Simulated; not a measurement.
Reactions of H₅NO₂SiTe, SMILES `N[Si](O)(O)[TeH]`.

Isolated molecules relaxed with PBE0-D4/def2-TZVP; ΔE leaves out vibrations. CCSD(T)/CBS adds triple-zeta CCSD(T) − MP2 to the extrapolated MP2 energy (def2 sets, frozen cores). This one scheme is used for every species, atoms too. No spin–orbit coupling; open shells (•) take unrestricted orbitals. Spin–orbit coupling would lower the free atoms: a little for O, Si; strongly for Te. Elements past krypton have def2 core potentials. Bonds to Se, Te are less sure, by a few kJ/mol each and by 10 to 20 or more in all where they break to atoms, as the def2 sets lack core-valence functions. Scalar relativity is left out up to krypton. One conformer a species, not always the lowest.

Q: Order these by ΔE at CCSD(T)/CBS, lowest first. (Best estimate.)
A. `N[Si](O)(O)[TeH]` + PH₃ → `P[TeH]` + `N[SiH](O)O`
B. `N[Si](O)(O)[TeH]` → 5 H• + N• + 2 O• + Si• + Te•
C. `N[Si](O)(O)[TeH]` + `C=CCF` → `C=C[Si](N)(O)O` + `FC[TeH]`
D. `N[Si](O)(O)[TeH]` + `OB(O)F` → `OB(O)[TeH]` + `N[Si](O)(O)F`
E. `N[Si](O)(O)[TeH]` + H₂ → `N[SiH](O)O` + H₂Te
F. `N[Si](O)(O)[TeH]` + H–F → `N[Si](O)(O)F` + H₂Te
G. `N[Si](O)(O)[TeH]` + `CN[Si](N)(F)F` → `CN([Si](N)(O)O)[Si](N)(F)F` + H₂Te
H. `N[Si](O)(O)[TeH]` + `CC[SeH]` → `CC([SeH])[TeH]` + `N[SiH](O)O`

A: F (-95.8 kJ/mol), G (-3.1 kJ/mol), D (+6.3 kJ/mol), A (+34.3 kJ/mol), E (+48.6 kJ/mol), C (+76.6 kJ/mol), H (+98.0 kJ/mol), B (+3597.9 kJ/mol).

Largest T1 diagnostic: 0.013, for PH₃.

Wall-clock times of runs on species here (2 to 19 atoms): PBE0-D4/def2-TZVP relaxation (17 runs), 0.15 to 64 s each on 2 to 4 threads, plus one NVIDIA H100 GPU for 2 of the runs; PBE0-D4/def2-TZVP vibrational analysis (14 runs), 0.15 s to 4.3 min each on 2 to 4 threads. They ran on various AMD EPYC, Arm Neoverse and Intel Xeon processors (where recorded). Some hosts and some GPUs were shared, so the times are rough. The program was a development build.
